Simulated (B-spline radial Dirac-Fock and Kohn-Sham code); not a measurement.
# Elastic scattering of 655 eV positrons by atomic meitnerium

Method: relativistic (Dirac) partial waves in the static field of the Dirac-Fock atom, without polarisation or absorption potentials. Computed with a radial atomic solver.

| θ (°) | dσ/dΩ (a₀²/sr) |
| --- | --- |
| 0 | 131 |
| 0.5 | 130 |
| 1 | 128 |
| 2 | 121 |
| 4 | 97.1 |
| 8 | 45.4 |
| 12 | 17.8 |
| 16 | 7.71 |
| 24 | 2.57 |
| 32 | 1.25 |
| 45 | 0.535 |
| 60 | 0.264 |
| 75 | 0.156 |
| 90 | 0.104 |
| 105 | 0.0762 |
| 120 | 0.0600 |
| 135 | 0.0503 |
| 150 | 0.0445 |
| 165 | 0.0414 |
| 180 | 0.0404 |

Question: What integrated cross sections go with this distribution?

Answer: The total elastic cross section is 12.3 a₀², the first transport cross section 1.52 a₀² and the second, weighted with (3/2) sin²θ, 2.70 a₀². The mean deflection is ⟨1 − cos θ⟩ = 0.123, and 3.3 % of the collisions scatter beyond 90°.
